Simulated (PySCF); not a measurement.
H$_{5}$AlAsF, singlet, at a GFN2-xTB geometry (such geometries of metal compounds can be far from the true shape). Base run: CASSCF(4,6)/6-31G run with PySCF.

Input for PySCF:
```python
from pyscf import gto, scf, mcscf
import numpy

mol = gto.Mole()
mol.atom = '''
    Al   -0.63461680    0.35305408    1.39227865
    H     0.32736842   -0.61288172    2.13453058
    H    -2.13096013    0.01255568    1.26450329
    F    -0.14279353    1.92450181    1.27803235
    As    0.26044589   -0.55073326   -0.89851403
    H     1.66900819   -0.33905118   -0.45636526
    H     0.71074516   -0.79555618   -2.31572749
    H     0.36428399   -2.00108840   -0.57789160
'''
mol.basis = '6-31g'
mol.verbose = 3
mol.build()

mf = scf.RHF(mol)
mf.kernel()
mc = mcscf.CASSCF(mf, 6, 4)
mc.fix_spin_(ss=0.0)
mc.kernel()
occ = numpy.linalg.eigvalsh(mc.fcisolver.make_rdm1(mc.ci, mc.ncas, mc.nelecas))[::-1]
ss = mc.fcisolver.spin_square(mc.ci, mc.ncas, mc.nelecas)[0]
print('natural occupations', occ.round(4), ' <S^2>', round(ss, 4))
```

The base run was repeated with changes; each row names its change, and settings that it needs were set with it.

```
change                                            ΔE vs base (kcal/mol)                 natural occupations  <S^2> of the state
------------------------------------------------  ---------------------  ----------------------------------  ------------------
base                                                              0.000       1.97 1.97 0.03 0.03 0.00 0.00                0.00
start = MP2 natural orbitals                                      -5.71       1.98 1.98 0.02 0.01 0.00 0.00                0.00
active space = 2 electrons, 2 orbitals                            16.14                           1.98 0.02                0.00
active space = 8 electrons, 7 orbitals                           -10.72  2.00 1.98 1.97 1.96 0.04 0.04 0.02                0.00
state_average = 2 states                                           6.84                                   -                   -
conv_tol = 1e-5                                                   0.000       1.97 1.97 0.03 0.03 0.00 0.00                0.00
active space = 4 electrons, 3 orbitals                            13.48                      2.00 1.97 0.03                0.00
solver = newton                                                    3.34       1.98 1.97 0.03 0.02 0.00 0.00                0.00
orbitals = fixed (CASCI); correction = SC-NEVPT2                 -230.8       2.00 1.99 0.00 0.00 0.00 0.00                0.00
orbitals = fixed (CASCI)                                          23.19       2.00 1.99 0.00 0.00 0.00 0.00                0.00
active space = 4 electrons, 5 orbitals                             1.43            1.97 1.96 0.03 0.03 0.00                0.00
```

Active orbitals are taken around the Fermi level unless the row says otherwise; CASSCF can end in different local minima, and two programs can end on different orbitals. State-averaged rows give the lowest state.
